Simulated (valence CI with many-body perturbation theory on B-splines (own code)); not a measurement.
The numbers below are computed, except where a source is named.
**Sensitivity of CI+MBPT for Rf33+**

Method: valence CI with perturbative core correlation (CI+MBPT): three valence electrons over a frozen Dirac-Fock core [Xe] 4f14, radial functions for each j: 6 s, 6 p, 5 d, 5 f, 1 g, with the one-electron correlation potential Σ1, the two-electron term Σ2, the three-electron term Σ3, Breit, model QED; selected CI, second order for the rest, scaled by the run's own slope (own B-spline code, finite nucleus).

No measured spectrum was set against this ion. As an estimate, large intervals hold to a few tenths of a per cent, small ones and those within an open d or f shell to about a per cent. Only levels of the ground parity were solved; by the run's estimate the other parity begins above the list, which can be wrong where configurations are misplaced.

The reference run has the lowest level (5d3/2^3) J=3/2 and an ionisation energy of 1074.80 eV. Its largest variational space holds 2288 state functions.

Levels are named by their leading jj configuration (3d3/2^4 stands for four electrons in 3d with j = 3/2), which in mixed levels can hold well under half, so a name can repeat and another be missing. Letters in brackets count levels of one name in rising energy.

| Level | Reference (cm⁻¹) | Shift (cm⁻¹) |
| --- | --- | --- |
| (5d3/2^2 5d5/2) J=5/2 [a] | 183031 | -1713 |
| (5d3/2^2 5d5/2) J=3/2 | 195321 | -1699 |
| (5d3/2^2 5d5/2) J=7/2 | 207721 | -1736 |
| (5d3/2^2 5d5/2) J=1/2 | 207930 | -1708 |
| (5d3/2^2 5d5/2) J=9/2 | 207979 | -1721 |
| (5d3/2^2 5d5/2) J=5/2 [b] | 260543 | -1756 |
| (5d3/2 5d5/2^2) J=7/2 [a] | 386868 | -3411 |
| (5d3/2 5d5/2^2) J=9/2 | 399041 | -3437 |
| (5d3/2 5d5/2^2) J=3/2 [a] | 407760 | -3417 |
| (5d3/2 5d5/2^2) J=1/2 | 414491 | -3425 |
| (5d3/2 5d5/2^2) J=5/2 [a] | 415913 | -3396 |
| (5d3/2 5d5/2^2) J=11/2 | 420984 | -3441 |

The ionisation energy moves by -2.55 eV.

(1) Which of these changes was made?
A. scale of Σ1 1 → 0
B. core polarisation of operators on → off
C. three-electron term on → off

Answers

(1) A. scale of Σ1 1 → 0.

Run times: 4 timed runs behind this took 41 to 46 s of wall time each, on one thread of Arm Neoverse V2. The hosts were shared, so the times are rough.
